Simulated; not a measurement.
Reactions of CH4BClOS, SMILES `CSB(O)Cl`.

Program: an electronic-structure code. Geometries: PBE0-D4/def2-TZVP. ΔE: electronic, gas phase. CCSD(T)/CBS adds triple-zeta CCSD(T) − MP2 to the extrapolated MP2 energy (def2 sets, frozen cores). This one scheme is used for every species. For Se, Ti outer-core shells are correlated without core-valence functions, which leaves a few kJ/mol of doubt a bond. Scalar relativity is left out up to krypton. Each species was taken in one conformer, which may not be the lowest.

Problem. Order these by ΔE at CCSD(T)/CBS, lowest first. (An estimate is asked.)
A. `CSB(O)Cl` + `O[SiH](F)[SiH2]Cl` → `CSB(Cl)Cl` + `O[SiH2][SiH](O)F`
B. `CSB(O)Cl` + `C=[CH][AlH2]` → `OBCl` + `C=[C]([AlH2])SC`
C. `CSB(O)Cl` + CH₃OH → `COB(O)Cl` + CH₃SH
D. `CSB(O)Cl` + `[F][Al]([SH])[Cl]` → `OB(S)Cl` + `C[S][Al]([F])[Cl]`
E. `CSB(O)Cl` + `[NH2][AlH][CH]=O` → `CSBCl` + `[NH2][Al]([OH])[CH]=O`
F. `CSB(O)Cl` + NH₃ → `NB(O)Cl` + CH₃SH
G. `CSB(O)Cl` + `[F][Ti]([F])([Cl])[SeH]` → `CSB(F)Cl` + `[OH][Ti]([F])([Cl])[SeH]`

Solution. C (-58.2 kJ/mol), F (-36.9 kJ/mol), E (-19.4 kJ/mol), D (+13.2 kJ/mol), G (+24.7 kJ/mol), A (+55.0 kJ/mol), B (+88.6 kJ/mol).

Largest T1 diagnostic: 0.024, for `[F][Ti]([F])([Cl])[SeH]`.

Wall-clock times of runs on species here: PBE0-D4/def2-TZVP vibrational analysis (18 runs), 7.5 s to 3.5 min each. They ran on 2 to 4 threads of various AMD EPYC, Arm Neoverse and Intel Xeon processors (where recorded). Some shared hosts; development build.
